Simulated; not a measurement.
The numbers below are computed, except where a source is named.
These are the eigenvalues of the occupied orbitals of an atom or ion with whole-number occupations (eV). Code: a radial shooting solver on a logarithmic mesh with Libxc functionals. Model: non-relativistic Kohn-Sham, B86b exchange with PBE correlation, spin-polarised, spherical densities, point nucleus.

1s: -91579.38
2s: -15723.63
2p: -15186.27
3s: -3894.593
3p: -3634.650
3d: -3149.253
4s: -952.4100
4p: -834.7014
4d: -616.0380
4f: -315.4368
5s: -205.9236
5p: -162.4847
5d: -88.1117
6s: -39.7128
6p: -28.3143

Which element is it, and in what charge state? The configuration may be excited. Open shells, if any, are filled with parallel spins first.

Answer. Z = 88, radium, charge +2: Ra2+ in [Rn]. The list shows which subshells hold electrons but not how many an open one holds; the 1s level, -3365.5 hartree, gives Z - s = 82.0 by -(Z - s)^2/2, which with screening narrows Z to a few neighbours, and the depths of the outer levels then fix element, charge and occupations together.

Cost: the calculation behind this took 0.36 s (wall time) on one thread (processor not recorded).
